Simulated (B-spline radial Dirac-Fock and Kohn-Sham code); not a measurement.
Fl 6p1/2: cross section and angular parameters

System: the free flerovium atom in the configuration [Rn] 5f14 6d10 7s2 7p2 (predicted ground configuration); threshold 128.1 eV (orbital energy of the model). These are calculated numbers from a radial atomic solver; the model is Dirac-Hartree-Slater photoionisation with a Latter tail; cross sections with all multipoles, angular parameters from the dipole term and its interference with E2.

| hν (eV) | σ (kb) | β | γ | δ |
| --- | --- | --- | --- | --- |
| 150 | 1060 | 1.888 | -0.021 | -0.002 |
| 172 | 705 | 1.894 | 0.203 | -0.002 |
| 189 | 539 | 1.855 | 0.284 | -0.001 |
| 200 | 458 | 1.824 | 0.315 | -0.001 |
| 224 | 328 | 1.756 | 0.358 | 0.001 |
| 403 | 58.0 | 1.215 | 0.301 | 0.024 |
| 563 | 21.8 | 0.765 | 0.153 | 0.041 |
| 747 | 9.80 | 0.353 | 0.083 | 0.048 |
| 1030 | 4.35 | 0.029 | 0.260 | 0.030 |
| 1253.6 | 2.87 | 0.014 | 0.539 | 0.005 |
| 1560 | 1.96 | 0.191 | 0.910 | -0.029 |
| 1790 | ? | ? | ? | ? |
| 2000 | 1.39 | 0.543 | 1.224 | -0.061 |
| 2270 | 1.20 | 0.737 | 1.297 | -0.071 |
| 2350 | 1.15 | 0.789 | 1.306 | -0.073 |
| 3010 | 0.885 | 1.120 | 1.247 | -0.077 |
| 5290 | 0.470 | 1.563 | 0.644 | -0.060 |
| 5370 | 0.462 | 1.570 | 0.626 | -0.059 |
| 5414.7 | 0.457 | 1.574 | 0.616 | -0.059 |
| 5600 | 0.439 | 1.588 | 0.576 | -0.057 |
| 6000 | 0.403 | 1.614 | 0.495 | -0.054 |
| 9430 | 0.221 | 1.707 | 0.112 | -0.039 |
| 10300 | 0.194 | 1.713 | 0.076 | -0.037 |
| 15000 | 0.107 | 1.709 | 0.099 | -0.029 |

**Question.** Give the values at 1790 eV.

**Answer.** σ = 1.61 kb, β = 0.375, γ = 1.109, δ = -0.049.
